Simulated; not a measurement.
Reactions of `C[O][Al]([F])[Br]`.

Computed with an electronic-structure code on PBE0-D4/def2-TZVP structures; ΔE is electronic, products minus reactants. CBS: MP2 limit from def2 TZ/QZ plus the TZ coupled-cluster correction, frozen cores. This one scheme is used for every species. Functionals use def2-TZVPP. Elements past krypton have def2 core potentials. For Br, Cd, Ga, Ge, Sn, Ti outer-core shells are correlated without core-valence functions, which leaves a few kJ/mol of doubt a bond. Scalar relativity is left out up to krypton. Each species was taken in one conformer, which may not be the lowest.

```
                                                                                                   reaction  CCSD(T)/CBS(def2) (kJ/mol)
                      `C[O][Al]([F])[Br]` + `[SiH3][O][Cd][Br]` → `C[O][Al]([F])[O][SiH3]` + `[Br][Cd][Br]`                        -115
                            `C[O][Al]([F])[Br]` + `[OH][GeH2][OH]` → `[OH][Al]([F])[Br]` + `C[O][GeH2][OH]`                          -2
                              `C[O][Al]([F])[Br]` + `C[Si](F)(F)F` → `C[O][Al]([CH3])[F]` + `F[Si](F)(F)Br`                           ?
                                      `C[O][Al]([F])[Br]` + `COB(Br)OC` → `C[O][Al]([F])[O]C` + `COB(Br)Br`                          95
                            `C[O][Al]([F])[Br]` + `[NH2][SnH2][F]` → `C[NH][SnH2][F]` + `[OH][Al]([F])[Br]`                         -17
                                                    `C[O][Al]([F])[Br]` + HCl → `[F][Al]([Cl])[Br]` + CH₃OH                         -23
`C[O][Al]([F])[Br]` + `[NH2][Ti]([NH2])([NH2])[NH2]` → `[NH2][Al]([F])[Br]` + `C[O][Ti]([NH2])([NH2])[NH2]`                           ?
                      `C[O][Al]([F])[Br]` + `F[CH2][AlH][SiH3]` → `[F][Al]([F])[Br]` + `CO[CH2][AlH][SiH3]`                           ?
                    `C[O][Al]([F])[Br]` + `[Cl][Ga]([Br])[Br]` → `C[O][Al]([F])[Cl]` + `[Br][Ga]([Br])[Br]`                         -12
               `C[O][Al]([F])[Br]` + `CN([SiH2]O)[SiH](O)F` → `C[O][Al]([OH])[Br]` + `CN([SiH2]O)[SiH](F)F`                           0
```

**Question.** Fill in the missing values. (An estimate is asked.)

**Answer.** The program gave: `C[O][Al]([F])[Br]` + `C[Si](F)(F)F` → `C[O][Al]([CH3])[F]` + `F[Si](F)(F)Br`: +84.5 kJ/mol; `C[O][Al]([F])[Br]` + `[NH2][Ti]([NH2])([NH2])[NH2]` → `[NH2][Al]([F])[Br]` + `C[O][Ti]([NH2])([NH2])[NH2]`: -37.6 kJ/mol; `C[O][Al]([F])[Br]` + `F[CH2][AlH][SiH3]` → `[F][Al]([F])[Br]` + `CO[CH2][AlH][SiH3]`: -59.9 kJ/mol.

Largest T1 diagnostic: 0.024, for `[NH2][Ti]([NH2])([NH2])[NH2]`.

Wall-clock times of runs on species here (2 to 15 atoms): PBE0-D4/def2-TZVPP single point (30 runs), 0.2 to 7.5 s each on 2 to 4 threads, plus one NVIDIA H100 GPU for 6 of the runs; PBE0-D4/def2-TZVP relaxation (30 runs), 0.65 s to 2.4 min each on 2 to 4 threads, plus one NVIDIA H100 GPU for 7 of the runs; CCSD(T)/def2-TZVPP single point (30 runs), 0.25 s to 18 min each on 2 to 4 threads, plus one NVIDIA H100 GPU for 9 of the runs; PBE0-D4/def2-TZVP vibrational analysis (25 runs), 1.5 s to 2.8 min each on 2 to 4 threads, plus one NVIDIA H100 GPU for 4 of the runs. They ran on various AMD EPYC, Arm Neoverse and Intel Xeon processors (where recorded). Some hosts and some GPUs were shared, so the times are rough. The program was a development build.
